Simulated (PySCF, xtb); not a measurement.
Al(H)3(OMe2) (C₂H₉AlO), SMILES COC.[AlH3] (of its parts, which are bonded in the computed structure), neutral, multiplicity 1.

Harmonic wavenumbers (cm⁻¹) from GFN2-xTB (xtb) at its own minimum, in rising order: 119, 177, 184, 230, 274, 296, 447, 474, 502, 772, 779, 788, 938, 1059, 1116, 1136, 1152, 1216, 1389, 1398, 1444, 1455, 1466, 1476, 1630, 1646, 1647, 2955, 2957, 2963, 2964, 2996, 3025.

What does PBE-D3(BJ)/def2-SVP run with PySCF give at its own minimum? (Estimate from the structure and the level; the computed values follow.)

88, 108, 198, 210, 239, 297, 452, 497, 501, 738, 746, 753, 913, 1070, 1118, 1140, 1157, 1227, 1386, 1405, 1406, 1413, 1420, 1439, 1803, 1822, 1827, 2954, 2959, 3046, 3051, 3106, 3107. Paired by order, the mean absolute difference is 43 cm⁻¹ and the zero-point energies are 61.6 and 62.3 kcal/mol.
